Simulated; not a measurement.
Basis sets compared for [closo-1-(CF3)B5H4]2- (CH4B5F3²⁻). The state is a singlet with charge -2. Geometry PBE0-D4/def2-SVPD. The program on 4 threads of Intel Xeon on a shared host; times are rough, and most runs start from earlier orbitals.

```csv
atom,x (Å),y (Å),z (Å)
B1,0.0712,1.0731,0.8021
B2,-0.2097,-0.7078,1.1201
B3,0.2746,-0.1074,-0.3599
B4,-1.2600,0.4934,1.6499
B5,-1.3255,0.2081,-0.0059
H6,0.7225,2.0965,0.9891
H7,0.1158,-1.7524,1.6762
C8,1.2006,-0.4702,-1.5720
F9,0.8986,-1.6494,-2.2417
F10,2.5492,-0.6379,-1.2834
F11,1.2388,0.4516,-2.6107
H12,-1.9800,0.7754,2.5930
H13,-2.2961,0.2269,-0.7569
```

A multiply charged anion in the gas phase is held together partly by the finite basis. At PBE-D4/def2-SVPD, PBE-D4/def2-TZVPD, PBE0-D4/def2-SVPD, PBE0-D4/def2-TZVPD the highest occupied level of the charge -2 singlet lies above zero (up to 4.30 eV). The electron is either unbound and held by the finite basis, or the level is raised by self-interaction error.

```csv
level,functions,energy (Eh),HOMO (eV),LUMO (eV),wall time
PBE-D4/def2-SVPD,221,-463.4151,4.30,6.86,3.6 s
PBE0-D4/def2-SVPD,221,-463.4344,3.41,7.40,4.8 s
```

Estimate the rows for PBE-D4/def2-TZVPD (with forces), PBE0-D4/def2-TZVPD.


| level | functions | energy (Eh) | HOMO (eV) | LUMO (eV) | wall time |
| --- | --- | --- | --- | --- | --- |
| PBE-D4/def2-TZVPD (with forces) | 378 | -463.9196 | 4.24 | 5.87 | 6.5 s |
| PBE0-D4/def2-TZVPD | 378 | -463.9397 | 3.38 | 6.27 | 9 s |
